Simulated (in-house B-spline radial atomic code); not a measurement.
How numerical settings move a run on the californium ion Cf³⁺, [Rn] 5f9. Computed with a B-spline radial code for spherical atoms: Dirac-Kohn-Sham LDA VWN5, spherical fractional occupations, Fermi nucleus of rms radius 5.84348 fm.

Command:
```bash
python run_scf.py task.json out
```
Settings of the sound reference run:
```
Z                98
electrons        95
configuration    [Rn] 5f9
hamiltonian      dirac
method           lda,vwn
spin_polarised   False
nucleus          fermi
rms_radius       5.843483
mass_number      251
atomic_mass      251.0796
speed_of_light   137.036
knot_spacing     0.22
spline_order     8
gauss_points     12
box_radius       16.22
max_iterations   70
damping          0.5
damped_steps     3
diis_vectors     10
tolerance        1e-08
start            Thomas-Fermi
```

Time taken, with all properties: 0.99 s on 1 thread of Intel(R) Xeon(R) 6975P-C (shared host).

It converges in 10 iterations to -33057.848777 hartree, with 5f7/2 at -32.0848 eV. The other runs change the listed settings, some to values that make no sense; their results aren't properties of the atom or ion. Radii are in bohr (the nuclear one in fm), a minus after a letter asks for a j subshell, and «unchanged» means within 1e-8 hartree. The run stops when the residual is below 10 × tolerance × max(1, Z/10), or a noise floor if that is larger, and the energy moves by less than 1e-8 × √|E| hartree; so very loose and very tight tolerances often act alike.

```tsv
changed settings	outcome
knot_spacing = 2, spline_order = 7, box_radius = 4.87, max_iterations = 100, start = bare nucleus	converged in 10 iterations, energy +5.36e+03 hartree from the reference, 5f7/2 level -5.5e+01 eV (the program warns: 1s1/2 reaches the box edge; 2s1/2 reaches the box edge)
spline_order = 5	converged in 10 iterations, energy +1.23e-03 hartree from the reference, 5f7/2 level -1.4e-04 eV
knot_spacing = 2	converged in 8 iterations, energy +7.65e+03 hartree from the reference, 5f7/2 level -2.2e+02 eV (the program warns: 5f7/2 reaches the box edge; 1s1/2 reaches the box edge)
knot_spacing = 1	converged in 10 iterations, energy +6.95e+02 hartree from the reference, 5f7/2 level -4.2e+01 eV (the program warns: 5f7/2 reaches the box edge; 2s1/2 reaches the box edge)
start = bare nucleus	converged in 13 iterations, energy unchanged, 5f7/2 level +1.3e-05 eV
spline_order = 10	converged in 10 iterations, energy +3.38e-06 hartree from the reference, 5f7/2 level +3.2e-07 eV
method = hf, speed_of_light = 107.8336	converged in 11 iterations to -36808.5929 hartree, a different physical problem
knot_spacing = 1, first_knot = 0.000102, max_iterations = 60, tolerance = 1e-10	converged in 11 iterations, energy +4.94e+02 hartree from the reference, 5f7/2 level -4.0e+01 eV (the program warns: 2p3/2 reaches the box edge; 3s1/2 reaches the box edge)
knot_spacing = 0.55	converged in 10 iterations, energy +6.12e+00 hartree from the reference, 5f7/2 level -2.2e-01 eV
max_iterations = 5, start = bare nucleus	not converged after 5 iterations, last residual 7.8e-01, last energy +3.94e+01 hartree from the reference
knot_spacing = 0.1	converged in 10 iterations, energy -2.91e-07 hartree from the reference, 5f7/2 level -6.2e-07 eV
knot_spacing = 1.4	converged in 9 iterations, energy +1.74e+03 hartree from the reference, 5f7/2 level -8.5e+01 eV (the program warns: 5f7/2 reaches the box edge; 2s1/2 reaches the box edge)
knot_spacing = 1, spline_order = 6, max_iterations = 60, damped_steps = 0	converged in 8 iterations, energy +1.28e+03 hartree from the reference, 5f7/2 level -1.3e+02 eV (the program warns: 5f7/2 reaches the box edge; 3s1/2 reaches the box edge)
gauss_points = 8, max_iterations = 75, tolerance = 1e-05	converged in 10 iterations, energy unchanged
spline_order = 6	converged in 10 iterations, energy +5.17e-05 hartree from the reference, 5f7/2 level -8.0e-06 eV
spline_order = 3	converged in 10 iterations, energy +1.45e+00 hartree from the reference, 5f7/2 level -9.6e-02 eV
```

Task: What happens with electrons = 98, configuration = [Rn] 5f9 7s3, max_iterations = 50?

Result: Stopped with error: shell 7s holds at most 2 electrons.

Task: What happens with spline_order = 4?

Result: Converged in 10 iterations, energy +3.29e-02 hartree from the reference, 5f7/2 level -3.0e-03 eV.

Task: What happens with knot_spacing = 0.3?

Result: Converged in 10 iterations, energy +2.38e-04 hartree from the reference.

Task: What happens with knot_spacing = 0.15?

Result: Converged in 10 iterations, energy -9.49e-07 hartree from the reference, 5f7/2 level -6.1e-07 eV.
